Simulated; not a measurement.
The numbers below are computed, except where a source is named.
Species: Lr38+. Configuration: [Kr] 4d10 4f14 5s2 5p3. Level of theory: scalar-relativistic Kohn-Sham, PBE, spin-unpolarised, spherical densities, point nucleus (a radial shooting solver on a logarithmic mesh with Libxc functionals).

Radial electron density D(r) = 4 pi r^2 rho(r):

| r (bohr) | D(r) (e/bohr) |
|---|---|
| 0.00156 | 67.17 |
| 0.002031 | 85.93 |
| 0.002624 | 106.0 |
| 0.003389 | 126.1 |
| 0.004413 | 143.7 |
| 0.005701 | 154.0 |
| 0.007364 | 154.7 |
| 0.009589 | 146.1 |
| 0.01239 | 135.5 |
| 0.016 | 134.9 |
| 0.02083 | 155.4 |
| 0.02691 | 188.9 |
| 0.03477 | 209.1 |
| 0.04527 | 193.3 |
| 0.05848 | 166.0 |
| 0.07554 | 174.6 |
| 0.09836 | 203.3 |
| 0.1271 | 180.4 |
| 0.1641 | 134.1 |
| 0.212 | 139.8 |
| 0.2761 | 141.1 |
| 0.3566 | 86.91 |
| 0.4606 | 38.97 |
| 0.5998 | 15.77 |
| 0.7748 | 3.785 |
| 1.001 | 0.3161 |
| 1.303 | 0.005548 |

D(r) has 4 maxima, at r = 0.00658, 0.0356, 0.102, 0.247 bohr, and minima at 0.0143, 0.0633, 0.179 bohr, inside which lie 1.81, 10.65, 30.39 electrons.

The run behind this took 0.14 s of wall time on one thread (processor not recorded).
